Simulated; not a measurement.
Kinetic energies: the exact non-interacting value of the Kohn-Sham orbitals and orbital-free approximations, in hartree. Species: Rg [Rn] 5f14 6d10 7s1; Eu2+ [Xe] 4f7. Calculated with a radial shooting solver on a logarithmic mesh with Libxc functionals: non-relativistic Kohn-Sham, PBE, spin-polarised, spherical densities, point nucleus. Every spin shell is full or empty, so the densities are truly spherical. Functionals are evaluated on that one density, not self-consistently.

functional,Rg,Eu2+
exact,40074.9,10422.7
Thomas-Fermi,38415,9900.1
von Weizsacker,12700,4012.5
TF + vW,51115,13913
TF + vW/9,39826,10346
TF + vW/5,40955,10703
LC94,40092,10422
APBEK,40097,10426
revAPBEK,40143,10442
Perdew 92,39829,10347
Thakkar,39731,10347
Pearson,39778,10326
LKT,45717,12245
PG1,44459,11847
DePristo-Kress,39996,10402
Ernzerhof,39896,10371

Run times: of two timed runs behind this, the shorter took 0.39 s of wall time and the longer 0.54 s, on one thread (processor not recorded).
